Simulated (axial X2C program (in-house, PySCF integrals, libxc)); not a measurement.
**Spin–orbit effects down a group: molecules with Br, CCSD**

All values come from calculations with an axial X2C code built on PySCF integrals, spin-free (one-electron X2C) or two-component (2c: spin–orbit coupling with atomic mean-field Coulomb and Gaunt terms, which also bring small scalar terms), in Dyall basis sets with cores contracted in-house; open shells are unrestricted.

Basis sets: At dyall-cv3z, Br dyall-cv3z, Cl dyall-av3z, F dyall-av3z, I dyall-cv3z. Frozen shells (counts by l): BrF Br 3s2p1d, F 1s, 14 electrons correlated; BrCl Br 3s2p1d, Cl 2s1p, 14 electrons correlated; IBr I 4s3p2d, Br 3s2p1d, 14 electrons correlated; AtBr At 5s4p3d1f, Br 3s2p1d, 14 electrons correlated. Coupled cluster in natural virtuals with an MP2 remainder. Where the outer core of a metal is frozen, bonds come out longer and ionisation energies lower.

```json
{"molecule": "BrF", "spin-free state": "M_S = 0, Λ = 0", "Re (Å)": "1.757", "ωe (cm⁻¹)": "691.6", "De (eV)": "2.45", "2c state": "Ω = 0", "Re 2c (Å)": "1.759", "ωe 2c (cm⁻¹)": "687.7", "De 2c (eV)": "2.31"}
{"molecule": "BrCl", "spin-free state": "M_S = 0, Λ = 0", "Re (Å)": "2.154", "ωe (cm⁻¹)": "444.7", "De (eV)": "2.07", "2c state": "Ω = 0", "Re 2c (Å)": "2.156", "ωe 2c (cm⁻¹)": "442.3", "De 2c (eV)": "1.91"}
{"molecule": "IBr", "spin-free state": "M_S = 0, Λ = 0", "Re (Å)": "2.483", "ωe (cm⁻¹)": "273.7", "De (eV)": "1.85", "2c state": "Ω = 0", "Re 2c (Å)": "2.494", "ωe 2c (cm⁻¹)": "266.7", "De 2c (eV)": "1.46"}
{"molecule": "AtBr", "spin-free state": "M_S = 0, Λ = 0", "Re (Å)": "2.575", "ωe (cm⁻¹)": "242.6", "De (eV)": "1.77", "2c state": "Ω = 0", "Re 2c (Å)": "2.637", "ωe 2c (cm⁻¹)": "215.1", "De 2c (eV)": "1.25"}
```

Each entry is the lowest single determinant of a limited PBE0 search at one distance. De goes to single-determinant-based atoms at the same level (for ions the charge split of lowest energy) and is withheld (n/a) where an atom does not fit its ground term or J level. Main or longest-lived isotopes.

Timing: 8 timed runs behind this (inputs of 2 atoms) took 32 to 48 s of wall time each (median 36 s), on one thread of Arm Neoverse V1 or Intel Xeon 6975P-C (Granite Rapids). The hosts were shared, so the times are rough.
